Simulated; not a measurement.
Results of a calculation; reference values are marked as such.
Valence configurations of At3+. Code: a radial shooting solver on a logarithmic mesh with Libxc functionals. Model: non-relativistic Kohn-Sham, PBE, spin-polarised, spherical densities, point nucleus; open shells are filled with parallel spins first (spin-orbit coupling, left out, can overturn this in heavy ions); relativity is left out, which matters for an element this heavy. Energies are relative to [Hg] 6p2; eigenvalues in eV for spin up.

valence	E (eV)	moment (Bohr magnetons)	e(4f)	e(5d)	e(6p)	e(6s)
[Hg] 6p2	0.000	2	-248.76	-74.029	-32.574	-42.243
[Xe] 4f14 5d10 6p4	19.557	2	-250.91	-75.988	-33.564	-
[Xe] 4f14 5d9 6s2 6p3	42.618	4	-256.50	-80.028	-34.663	-44.835
[Xe] 4f13 5d10 6s2 6p3	226.31	4	-273.11	-82.154	-34.905	-45.148
[Xe] 4f13 5d9 6s2 6p4	277.05	4	-281.12	-88.216	-36.369	-47.115
[Xe] 4f12.5 5d10 6s2 6p3.5	348.47	4	-285.56	-86.284	-35.767	-46.297
[Xe] 4f12 5d10 6s2 6p4	475.85	4	-298.14	-90.446	-36.609	-47.425
[Xe] 4f12 5d10 6s1 6p5	486.70	4	-299.16	-91.399	-37.060	-47.980
[Xe] 4f12 5d9 6s1 6p6	543.55	4	-307.24	-97.448	-38.441	-49.849
[Xe] 4f11 5d10 6s1 6p6	757.92	4	-324.67	-99.781	-38.681	-50.159

NIST lists [Hg] 6p2 as the ground configuration; this level of theory agrees among the configurations tried. The energies are those of spherical high-spin densities, not of single terms. Relativity is left out, which favours d and f over s occupation in heavy atoms.

Timing: 10 timed runs behind this took 0.31 to 0.33 s of wall time each (median 0.33 s), on one thread (processor not recorded).
